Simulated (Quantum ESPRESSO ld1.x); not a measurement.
The numbers below are computed, except where a source is named.
Species: the radium ion Ra+. Configuration: [Rn] 7s1. Level of theory: Dirac Kohn-Sham, PBE, spin-unpolarised, spherical densities, point nucleus (ld1.x of Quantum ESPRESSO 7.5).

Unscreened Slater integrals over Kohn-Sham orbitals (cm^-1). Large and small components are both included.

| integral | value |
|---|---|
| F0(7s1/2,7s1/2) | 45875 |
| F0(7s1/2,6p3/2) | 55659 |
| G1(7s1/2,6p3/2) | 6821.1 |
| F0(7s1/2,6p1/2) | 56537 |
| G1(7s1/2,6p1/2) | 4299.1 |
| F0(7s1/2,6s1/2) | 57345 |
| G0(7s1/2,6s1/2) | 2465.5 |
| F0(7s1/2,5d5/2) | 59633 |
| G2(7s1/2,5d5/2) | 2271.0 |
| F0(6p3/2,6p3/2) | 91583 |
| F2(6p3/2,6p3/2) | 49949 |
| F0(6p3/2,6p1/2) | 96822 |
| G2(6p3/2,6p1/2) | 50488 |
| F0(6p3/2,6s1/2) | 101610 |
| G1(6p3/2,6s1/2) | 60237 |
| F0(6p3/2,5d5/2) | 112570 |
| F2(6p3/2,5d5/2) | 35955 |
| G1(6p3/2,5d5/2) | 10969 |
| G3(6p3/2,5d5/2) | 10271 |
| F0(6p1/2,6p1/2) | 103480 |
| F0(6p1/2,6s1/2) | 109770 |
| G1(6p1/2,6s1/2) | 74639 |
| F0(6p1/2,5d5/2) | 124960 |
| G3(6p1/2,5d5/2) | 15917 |
| F0(6s1/2,6s1/2) | 117740 |
| F0(6s1/2,5d5/2) | 138580 |
| G2(6s1/2,5d5/2) | 26351 |
| F0(5d5/2,5d5/2) | 195500 |
| F2(5d5/2,5d5/2) | 103480 |
| F4(5d5/2,5d5/2) | 70103 |

The calculation behind this needed 0.93 s on one thread (processor not recorded).
